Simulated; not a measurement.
One change: `B[SiH2][SiH](C)N` becomes `C[SiH](N)[SeH]`.

PBE0-D4/def2-TZVP geometries, multiplicity 1. Each molecule was computed in one conformer, which needn't be the lowest.

Scalar relativity is left out up to krypton.

```tsv
property	`B[SiH2][SiH](C)N`
HOMO–LUMO gap (B3LYP/def2-TZVPP) / eV	4.16
HOMO energy (B3LYP/def2-TZVPP) / eV	-6.58
size of the dipole moment (B3LYP/def2-TZVPP) / D	1.04
size of the dipole moment (PBE/def2-TZVPP) / D	1.26
HOMO–LUMO gap (PBE/def2-TZVPP) / eV	2.55
HOMO–LUMO gap (PBE0/def2-TZVPP) / eV	4.53
```

Task: Give the same properties after the change, and the shifts. (Estimate.)

Result: Computed: 
```
                                        property  `C[SiH](N)[SeH]`  shift
           HOMO–LUMO gap (B3LYP/def2-TZVPP) / eV              6.53   2.37
             HOMO energy (B3LYP/def2-TZVPP) / eV             -6.52   0.06
size of the dipole moment (B3LYP/def2-TZVPP) / D              2.04   1.00
  size of the dipole moment (PBE/def2-TZVPP) / D              1.99   0.73
             HOMO–LUMO gap (PBE/def2-TZVPP) / eV              5.02   2.47
            HOMO–LUMO gap (PBE0/def2-TZVPP) / eV              7.04   2.51
```

Dipoles are sizes alone; their direction can turn.

B3LYP here is the variant with VWN-RPA as its local correlation; programs differ in this.

Spin–orbit coupling is left out; it splits and shifts lone-pair levels of the heavy atoms by tenths of an eV.

Positive LUMOs are unbound, so they and the gaps depend on the basis.

Wall-clock times of runs on species here (11 to 15 atoms): PBE0-D4/def2-TZVPP single point (2 runs), 1.6 to 3.1 s each; PBE0-D4/def2-TZVP relaxation (2 runs), 22 to 32 s each. They ran on 4 threads of AMD EPYC 9R45 or Arm Neoverse V2. The hosts were shared, and the program was a development build.
